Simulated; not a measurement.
One change: `[BH2][AlH][O][SiH3]` becomes `[SiH3][O][AlH][O][SiH3]`.

PBE0-D4/def2-TZVP geometries, multiplicity 1. Each molecule was computed in one conformer, which needn't be the lowest.

| property | `[BH2][AlH][O][SiH3]` |
| --- | --- |
| HOMO energy (PBE0/def2-TZVPP) / eV | -7.48 |
| LUMO energy (B3LYP/def2-TZVPP) / eV | -2.69 |
| HOMO energy (B3LYP/def2-TZVPP) / eV | -7.29 |
| size of the dipole moment (PBE/def2-TZVPP) / D | 0.80 |
| ideal-gas entropy at 298 K and 1 bar (rigid rotor, harmonic PBE0-D4/def2-TZVP) / J/(mol·K) | 386 |
| LUMO energy (ωB97M-V/def2-TZVPP) / eV | -0.56 |

**Question.** Give the same properties after the change, and the shifts. (Best estimate.)

**Answer.** The calculation gave: 
```csv
property,`[SiH3][O][AlH][O][SiH3]`,shift
HOMO energy (PBE0/def2-TZVPP) / eV,-8.69,-1.21
LUMO energy (B3LYP/def2-TZVPP) / eV,-0.73,1.96
HOMO energy (B3LYP/def2-TZVPP) / eV,-8.47,-1.18
size of the dipole moment (PBE/def2-TZVPP) / D,0.26,-0.54
"ideal-gas entropy at 298 K and 1 bar (rigid rotor, harmonic PBE0-D4/def2-TZVP) / J/(mol·K)",441,55
LUMO energy (ωB97M-V/def2-TZVPP) / eV,1.02,1.58
```

With PBE0 the HOMO falls by 1.21 eV and the LUMO rises by 2.01 eV, so the gap widens by about 3.22 eV. PBE moves the HOMO by -0.97 eV and ωB97M-V by -1.38 eV. The zero-point energy changes by 28.6 kJ/mol with +6 modes. Dipoles are sizes alone; their direction can turn. Modes under 60 cm⁻¹, often nearly free rotors, make the harmonic entropy too high.

B3LYP here is the variant with VWN-RPA as its local correlation; programs differ in this.

Wall-clock times of runs on species here (10 to 12 atoms): PBE0-D4/def2-TZVPP single point (2 runs), 3.2 to 3.4 s each; B97M-V/def2-TZVPP single point (2 runs), 7.5 to 13 s each; wB97M-V/def2-TZVPP single point (2 runs), 11 to 15 s each; PBE0-D4/def2-TZVP relaxation (2 runs), 21 s to 3 min each; PBE0-D4/def2-TZVP vibrational analysis (2 runs), 2.2 to 3 min each. They ran on 2 to 4 threads of Arm Neoverse V2 (where recorded). Some hosts were shared, so the times are rough. The program was a development build.
